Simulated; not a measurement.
Dispersion coefficients C6 (hartree bohr^6) between ground-configuration atoms and ions, from the Casimir-Polder integral (3/pi) of alpha_A(iw) alpha_B(iw). Calculated with a radial shooting solver on a logarithmic mesh with Libxc functionals: scalar-relativistic Kohn-Sham, PBE, spin-unpolarised, spherical densities, finite nucleus; Fermi nuclear charge, rms radius of each element as measured or else 0.836 A^(1/3) + 0.57 fm. Response by self-consistent Sternheimer equations with the Hartree and adiabatic LDA kernel, the relativistic mass of each level held fixed and spin-orbit coupling left out. For heavy and open-shell atoms this level of theory can miss by tens of per cent.

C6,Xe+,Li,Tl3+,La,Se,Pm2+,Ir,No
Xe+,159.8,,,,,,,
Li,265.5,1133,,,,,,
Tl3+,65.87,83.60,31.48,,,,,
La,588.5,1904,201.2,3455,,,,
Se,191.2,382.8,73.26,802.5,238.8,,,
Pm2+,98.63,162.7,43.52,355.2,115.1,63.32,,
Ir,273.9,590.7,104.7,1208,345.4,165.8,503.4,
No,417.6,1186,149.6,2234,554.5,252.5,826.6,1471

Static polarisabilities (bohr^3): Xe+ ([Kr] 4d10 5s2 5p5) 18.35, Li ([He] 2s1) 141.6, Tl3+ ([Xe] 4f14 5d10) 5.369, La ([Xe] 5d1 6s2) 192.6, Se ([Ar] 3d10 4s2 4p4) 28.47, Pm2+ ([Xe] 4f5) 13.04, Ir ([Xe] 4f14 5d7 6s2) 46.12, No ([Rn] 5f14 7s2) 109.2. The combination rule 2 Ca Cb / ((alpha_b/alpha_a) Ca + (alpha_a/alpha_b) Cb) gives 70.92 for Tl3+-Se, against 73.26 from the integral.

Cost: 8 timed runs behind this needed 0.11 to 1.4 s of wall time each (median 0.82 s), on one thread (processor not recorded).
